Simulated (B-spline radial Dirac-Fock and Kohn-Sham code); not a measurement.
Method: multi-electron Dirac-Fock with separately optimised hole states, Breit and Lamb-shift corrections added in first order. Computed with a radial B-spline solver. Free neutral atoms.

Question: Order these X-ray lines by photon energy, lowest first.
A. Ta Kβ2''
B. La Kβ2''
C. Er Kβ3
D. No Lγ1
E. Cs Kα2
F. Hf Kβ2'

Answer: D (27107.5 eV), E (30622.1 eV), B (38701.9 eV), C (55474.3 eV), F (64953.8 eV), A (66938.9 eV).
